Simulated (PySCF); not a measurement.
HClOPb (SMILES [OH][Pb][Cl]), singlet, geometry from GFN2-xTB (such geometries of metal compounds can be far from the true shape) (core potentials on Pb).

The PySCF input:
```python
from pyscf import gto, scf, dft
from pyscf.prop import polarizability

mol = gto.M(
    atom='''
Pb   -0.011427   -0.166387    0.369869
Cl    0.484150    1.664069   -1.223378
O    -0.774196   -1.529718   -1.078538
H    -1.099926   -2.407710   -0.903527
''',
    basis='def2-svp',
    ecp={'Pb': 'def2-svp'},
    charge=0,
    spin=0,
    verbose=4,
)

mf = dft.RKS(mol)
mf.xc = 'camb3lyp'
mf.kernel()
alpha = mf.Polarizability().polarizability()[2, 2]
print('alpha_zz =', alpha)
```

Q: What is the computed HOMO energy (CAMB3LYP/def2-SVP, polarisability run with PySCF)?

A: -8.63 eV

Q: Give the Mulliken (on the basis functions themselves) charges in atom order at the level CAMB3LYP/def2-SVP, polarisability.

A: Pb1 0.73, Cl2 -0.37, O3 -0.52, H4 0.16

Q: Give the nuclear repulsion energy at the level CAMB3LYP/def2-SVP, polarisability.

A: 155.2287 Eh

Q: Predict the total energy from CAMB3LYP/def2-SVP, polarisability.

A: -728.7067 Eh
